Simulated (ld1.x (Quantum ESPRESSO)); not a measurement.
Logarithmic derivatives: Nb (Z = 41), ultrasoft

niobium, ultrasoft, made with ld1.x (Quantum ESPRESSO) 7.5 (LDA (PZ), scalar-relativistic). Core [Ar] 3d10, reference 4s2 4p6 4d4 5s0.5 5p0.5. Waves: 4s (bound): rcut 1.75, rcutus 2.40 bohr; 5s (bound): rcut 1.75, rcutus 2.40 bohr; 4p (bound): rcut 2.15, rcutus 2.55 bohr; 5p (bound): rcut 2.15, rcutus 2.55 bohr; 4d (bound): rcut 1.80, rcutus 2.82 bohr; 4d channel at 0.15 Ry: rcut 1.80, rcutus 2.82 bohr. Local part: all-electron potential smoothed inside 2.15 bohr (lloc = -2). Core correction: a·sin(br)/r model core, default radius (core density twice the valence density). Augmentation charge: PSQ, inside the norm-conserving radii.

The phase is arctan(r·u′/u) with u = r·R(r), unwrapped; energies in Ry, scanned from -6 to 5 Ry. A pole is an energy at which the radial function vanishes at the test radius. The pseudo phase is shifted by a multiple of π to meet the all-electron one at the reference energy, and phase errors are pseudo minus all-electron; the curves can meet again beyond the range given. Levels narrower than the energy grid can be missing from the lists of poles.

For each channel, where are the poles, and over which energies does the pseudopotential scatter like the atom?

```json
{"channel": "s", "radius (bohr)": "3.06", "reference energy (Ry)": "-0.34", "poles, all-electron": "-4.33, 1.43", "poles, pseudo": "-4.33, 1.42", "unbroken range about the reference energy with phases within 0.05 rad": "below 3.7", "phase error 1 Ry above the reference energy (rad)": "-0.000"}
{"channel": "p", "radius (bohr)": "3.06", "reference energy (Ry)": "-0.12", "poles, all-electron": "-2.55, 2.40", "poles, pseudo": "-2.55, 2.35", "unbroken range about the reference energy with phases within 0.05 rad": "below 4.2", "phase error 1 Ry above the reference energy (rad)": "-0.004"}
{"channel": "d", "radius (bohr)": "3.06", "reference energy (Ry)": "-0.28", "poles, all-electron": "0.06, 4.27", "poles, pseudo": "0.06, 4.48", "unbroken range about the reference energy with phases within 0.05 rad": "the whole range", "phase error 1 Ry above the reference energy (rad)": "+0.000"}
```

Phases in the s channel:

| E (Ry) | all-electron | pseudo |
| --- | --- | --- |
| -6.00 | 1.426 | 1.426 |
| -5.74 | 1.422 | 1.422 |
| -5.48 | 1.417 | 1.417 |
| -5.22 | 1.412 | 1.412 |
| -4.96 | 1.405 | 1.405 |
| -4.70 | 1.396 | 1.396 |
| -4.44 | 1.358 | 1.358 |
| -4.18 | -1.727 | -1.727 |
| -3.92 | -1.747 | -1.747 |
| -3.66 | -1.758 | -1.758 |
| -3.40 | -1.769 | -1.769 |
| -3.14 | -1.780 | -1.780 |
| -2.88 | -1.794 | -1.794 |
| -2.62 | -1.809 | -1.810 |
| -2.36 | -1.828 | -1.828 |
| -2.10 | -1.852 | -1.852 |
| -1.84 | -1.883 | -1.883 |
| -1.58 | -1.925 | -1.925 |
| -1.32 | -1.985 | -1.985 |
| -1.06 | -2.081 | -2.081 |
| -0.80 | -2.254 | -2.254 |
| -0.54 | -2.620 | -2.620 |
| -0.28 | -3.356 | -3.356 |
| -0.02 | -4.026 | -4.026 |
| 0.24 | -4.341 | -4.341 |
| 0.50 | -4.496 | -4.496 |
| 0.76 | -4.586 | -4.587 |
| 1.02 | -4.646 | -4.647 |
| 1.28 | -4.691 | -4.692 |
| 1.54 | -4.727 | -4.728 |
| 1.80 | -4.759 | -4.760 |
| 2.06 | -4.788 | -4.790 |
| 2.32 | -4.817 | -4.820 |
| 2.58 | -4.848 | -4.853 |
| 2.84 | -4.885 | -4.891 |
| 3.10 | -4.929 | -4.940 |
| 3.36 | -4.988 | -5.008 |
| 3.62 | -5.076 | -5.114 |
| 3.88 | -5.226 | -5.310 |
| 4.14 | -5.524 | -5.747 |
| 4.40 | -6.165 | -6.575 |
| 4.66 | -6.919 | -7.178 |
| 4.92 | -7.307 | -7.440 |

Timing: the run behind this took 2.4 s (wall time) on one thread (processor not recorded).
